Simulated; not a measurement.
Correlation energies from several functionals, in hartree. Species: Fr [Rn] 7s1; Se4+ [Ar] 3d10 4s2; Lr2+ [Rn] 5f14 7s1; Si4+ [Ne]. All-electron calculation, non-relativistic Kohn-Sham, LDA (Slater exchange, Perdew-Wang correlation), spin-polarised, spherical densities, point nucleus. Program: a radial shooting solver on a logarithmic mesh with Libxc functionals. Every spin shell is full or empty, so the densities are truly spherical. Functionals are evaluated on that one density, not self-consistently.

| functional | Fr | Se4+ | Lr2+ | Si4+ |
|---|---|---|---|---|
| PW92 | -9.0785 | -2.8616 | -11.006 | -0.87642 |
| VWN5 | -9.1144 | -2.8749 | -11.049 | -0.88095 |
| Wigner | -4.6672 | -1.6154 | -5.4798 | -0.53529 |
| Chachiyo | -8.9818 | -2.8219 | -10.897 | -0.86163 |
| PBE | -5.3673 | -1.4938 | -6.6297 | -0.38940 |
| PBEsol | -6.0037 | -1.7122 | -7.3765 | -0.45953 |
| LYP | -4.7048 | -1.5123 | -5.6505 | -0.42887 |
| PW91 | -5.7549 | -1.6296 | -7.0911 | -0.43316 |
| AM05 | -8.5644 | -2.6418 | -10.431 | -0.79129 |
| OP (B88) | -4.6139 | -1.4629 | -5.5732 | -0.43394 |
| SCAN | -5.4011 | -1.5054 | -6.7003 | -0.37846 |
| r2SCAN | -5.4215 | -1.5167 | -6.7034 | -0.38206 |

Cost: 4 timed runs behind this took 0.15 to 0.53 s of wall time each, on one thread (processor not recorded).
